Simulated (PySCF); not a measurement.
The complex cis-[Cr(NCS)2(H2O)4]+ (charge +1) contains Cr(III), shell d3. The structure is a PBE0-D3(BJ)/def2-SVP geometry optimised for multiplicity 4; coordination octahedral, point group C1, metal–donor distances 1.89–2.12 Å.

Method (PySCF 2.14, density fitting): CASSCF(3,5) with orbitals averaged over all microstates of the shell, strongly contracted NEVPT2 on the averaged canonical orbitals; basis x2c-TZVPall on the metal, x2c-SVPall elsewhere; spin-free X2C; gas phase; spin-orbit coupling by state interaction with the mean-field operator over all roots.

CASSCF energies above the lowest CASSCF root:

```tsv
state	CASSCF / cm⁻¹
4A2g-like	0
4T2g-like	13827
4T2g-like	14216
4T2g-like	15925
2Eg-like	18286
2Eg-like	18526
2T1g-like	18997
2T1g-like	19153
2T1g-like	19479
4T1g-like	20594
4T1g-like	23731
4T1g-like	24925
2T2g-like	26149
2T2g-like	26300
2T2g-like	27309
2A1g-like	30094
2T2g-like	31626
2T2g-like	31904
2T2g-like	33055
2T1g-like	33657
2T1g-like	34066
2Eg-like	35028
```

Question: How does dynamic correlation (SC-NEVPT2) move these states?

Answer: 
| state | NEVPT2 / cm⁻¹ | shift / cm⁻¹ |
| --- | --- | --- |
| 4A2g-like | 0 | 0 |
| 4T2g-like | 16146 | +2319 |
| 4T2g-like | 16556 | +2340 |
| 4T2g-like | 18371 | +2446 |
| 2Eg-like | 16532 | -1755 |
| 2Eg-like | 16709 | -1817 |
| 2T1g-like | 17164 | -1833 |
| 2T1g-like | 17240 | -1913 |
| 2T1g-like | 17662 | -1817 |
| 4T1g-like | 21900 | +1307 |
| 4T1g-like | 26460 | +2729 |
| 4T1g-like | 27591 | +2666 |
| 2T2g-like | 24137 | -2012 |
| 2T2g-like | 24249 | -2051 |
| 2T2g-like | 25221 | -2087 |
| 2A1g-like | 30878 | +784 |
| 2T2g-like | 32248 | +622 |
| 2T2g-like | 32572 | +669 |
| 2T2g-like | 33761 | +707 |
| 2T1g-like | 34230 | +573 |
| 2T1g-like | 34327 | +261 |
| 2Eg-like | 34601 | -427 |

NEVPT2 lifts 4T2g-like from 13827 to 16146 cm⁻¹; on the d shell alone it tends to overshoot states that fill the eg-type orbitals. NEVPT2 on the d shell alone tends to put d–d bands too high for such charged or covalently bound ions.

Time and hardware: the PySCF run behind this (19 atoms in its input) needed 69 s on one thread of Arm Neoverse N1, with a peak memory of 1.1 GiB. The host was shared with other jobs, which can slow a run.
